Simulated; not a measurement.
A set of 12 reactions (redistribution), with CCSD(T)/CBS values in kJ/mol:

```
                                                                                    reaction      ΔE
     `O=C[NH][GeH2][OH]` + `O[SiH2]N[SiH](O)Cl` → `[OH][GeH2][NH][SiH](O)Cl` + `O=CN[SiH2]O`   -17.5
             `CC[SiH](F)F` + `F[SiH2]N[SiH2][SiH3]` → `F[SiH2]N[SiH](F)F` + `CC[SiH2][SiH3]`   -19.6
           `CC[SiH](F)F` + `C=C[SiH2]S[SiH](Cl)Cl` → `C=C[SiH2]S[SiH](F)F` + `CC[SiH](Cl)Cl`    -2.8
      `C[NH][Ti]([F])([F])[F]` + `FC(F)(F)COBCl` → `FC(F)(F)C[O][Ti]([F])([F])[F]` + `CNBCl`   -58.3
`C[NH][Ti]([F])([F])[F]` + `CN[SiH2][SiH2]N` → `C[NH][Ti]([F])([F])[NH]C` + `N[SiH2][SiH2]F`     5.4
                       `CC[SiH](F)F` + `N[Si@@H]1S[C@@H]1F` → `CC[Si](F)(F)F` + `N[SiH]1CS1`  -258.6
                             `CC[SiH](F)F` + `BN(C)[SiH2]F` → `F[SiH2][SiH](F)F` + `BN(C)CC`   147.0
                   `CC[SiH](F)F` + `[AlH2][O][SiH2]S` → `F[SiH](F)O[SiH2]S` + `C[CH2][AlH2]`    48.9
                              `O=C[NH][GeH2][OH]` + `NB[SeH]` → `[OH][GeH2][SeH]` + `NBNC=O`   -58.8
                 `CC[SiH](F)F` + `[BH2][SnH]([OH])[F]` → `B[SiH](F)CC` + `[OH][SnH]([F])[F]`   120.5
          `O=C[NH][GeH2][OH]` + `C[SiH](O)O[SiH3]` → `C[SiH](O)[O][GeH2][OH]` + `O=CN[SiH3]`    12.0
        `O=C[NH][GeH2][OH]` + `[SiH3][SiH2][SiH3]` → `[OH][GeH2][SiH2][SiH3]` + `O=CN[SiH3]`   -36.1
```

Isolated molecules relaxed with PBE0-D4/def2-TZVP; ΔE leaves out vibrations. CCSD(T)/CBS adds triple-zeta CCSD(T) − MP2 to the extrapolated MP2 energy (def2 sets, frozen cores). DFT in def2-TZVPP. B3LYP here is the variant with VWN-RPA as its local correlation; programs differ in this. def2 core potentials past Kr. For Ge, Se, Sn, Ti outer-core shells are correlated without core-valence functions, which leaves a few kJ/mol of doubt a bond. Scalar relativity is left out up to krypton. One conformer a species, not always the lowest.

Task: Give the mean, mean absolute and largest difference (level minus CCSD(T)/CBS, kJ/mol) for: PBE-D4, B3LYP-D4, ωB97M-V, B2PLYP, r2SCAN, PBE0, B3LYP, HF/def2-TZVPP, MP2/def2-TZVPP, CCSD(T)/def2-TZVPP, HF/def2-QZVPP, MP2/def2-QZVPP, SCS-MP2/def2-QZVPP, MP2/CBS(def2). (Best estimate.)

Result: the program gave:
| level | mean | mean absolute | largest |
| --- | --- | --- | --- |
| PBE-D4 | -0.4 | 9.5 | 28.0 |
| B3LYP-D4 | 0.5 | 4.8 | 14.6 |
| ωB97M-V | 1.3 | 4.2 | 16.2 |
| B2PLYP | 0.6 | 2.9 | 7.3 |
| r2SCAN | 0.0 | 4.9 | 15.9 |
| PBE0 | -0.3 | 6.5 | 16.0 |
| B3LYP | 0.1 | 5.8 | 15.0 |
| HF/def2-TZVPP | 1.1 | 7.5 | -11.5 |
| MP2/def2-TZVPP | 1.9 | 3.8 | 9.3 |
| CCSD(T)/def2-TZVPP | 1.1 | 2.1 | 6.4 |
| HF/def2-QZVPP | 0.7 | 7.6 | 12.3 |
| MP2/def2-QZVPP | 1.1 | 3.1 | 9.7 |
| SCS-MP2/def2-QZVPP | 1.3 | 2.2 | 6.3 |
| MP2/CBS(def2) | 0.8 | 3.0 | 9.8 |

The largest T1 diagnostic in the set is 0.023, for `C[NH][Ti]([F])([F])[F]` (customary mark 0.02).

CCSD(T)/CBS is a level of theory with its own doubt, and the functionals carry their triple-zeta basis error, so these figures describe this set and don't rank the functionals.

Wall-clock times of runs on species here (6 to 15 atoms): PBE-D4/def2-TZVPP single point (38 runs), 1.1 to 12 s each on 2 to 4 threads, plus one NVIDIA H100 GPU for 9 of the runs; B3LYP-D4/def2-TZVPP single point (38 runs), 2.1 to 28 s each on 2 to 4 threads, plus one NVIDIA H100 GPU for 9 of the runs; B97M-V/def2-TZVPP single point (26 runs), 3 to 25 s each on 2 to 4 threads, plus one NVIDIA H100 GPU for 3 of the runs; MP2/def2-QZVPP single point (38 runs), 3.9 to 73 s each on 2 to 4 threads, plus one NVIDIA H100 GPU for 10 of the runs; PBE0-D4/def2-TZVP relaxation (38 runs), 7.5 s to 2.6 min each on 2 to 4 threads, plus one NVIDIA H100 GPU for 9 of the runs; CCSD(T)/def2-TZVPP single point (38 runs), 4.4 s to 14 min each on 2 to 4 threads, plus one NVIDIA H100 GPU for 10 of the runs. They ran on various AMD EPYC, Arm Neoverse and Intel Xeon processors (where recorded). Some hosts and some GPUs were shared, so the times are rough. The program was a development build.
